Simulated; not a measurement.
All-electron atom: Dy2+ in [Xe] 4f10.

All-electron calculation, Dirac Kohn-Sham, AM05, spin-unpolarised, spherical densities, point nucleus; open shells are shared between the two j in proportion to 2j + 1. Program: a radial shooting solver on a logarithmic mesh with Libxc functionals.

Energy parts (eV):
| part | energy |
|---|---|
| total | -330889.37 |
| kinetic | 362951.76 |
| electron-nucleus | -815291.00 |
| Hartree | 128429.12 |
| exchange-correlation | -6979.25 |

Orbitals (lengths in bohr, moments of r in powers of bohr):
orbital     occ.  eigenvalue (eV)       <r^4>  small-component weight
1s1/2          2        -53570.60   9.934e-07                6.07e-02
2s1/2          2        -8928.736   0.0001556                1.35e-02
2p1/2          2        -8493.695  0.00009569                1.35e-02
2p3/2          4        -7694.526   0.0001280                1.25e-02
3s1/2          2        -1997.644    0.005977                4.30e-03
3p1/2          2        -1807.830    0.005395                4.25e-03
3p3/2          4        -1641.895    0.006705                3.95e-03
3d3/2          4        -1315.299    0.004776                3.84e-03
3d5/2          6        -1279.031    0.005108                3.75e-03
4s1/2          2        -405.7309      0.1470                1.38e-03
4p1/2          2        -330.9142      0.1663                1.30e-03
4p3/2          4        -293.6993      0.2074                1.19e-03
4d3/2          4        -170.4591      0.2942                1.02e-03
4d5/2          6        -163.7216      0.3163                9.87e-04
4f5/2    4.28571         -17.5937       3.128                5.73e-04
4f7/2    5.71429         -16.7106       3.511                5.59e-04
5s1/2          2         -62.9675       5.409                2.82e-04
5p1/2          2         -42.7678       9.219                2.21e-04
5p3/2          4         -37.9969       12.10                1.94e-04

The highest occupied level is 4f7/2 at -16.711 eV. For comparison, the ionisation energy in NIST's Atomic Spectra Database is 22.89 eV (semi-empirical). In exact Kohn-Sham theory the highest level is minus the ionisation energy, but local and semilocal functionals leave it too shallow, through self-interaction and a potential that decays too fast; potentials with the right tail come closer.

Beside tabulated values, note that spin-unpolarised runs miss the spin-polarisation part of the exchange energy of open shells.

Run time: the run behind this took 0.16 s on one thread (processor not recorded).
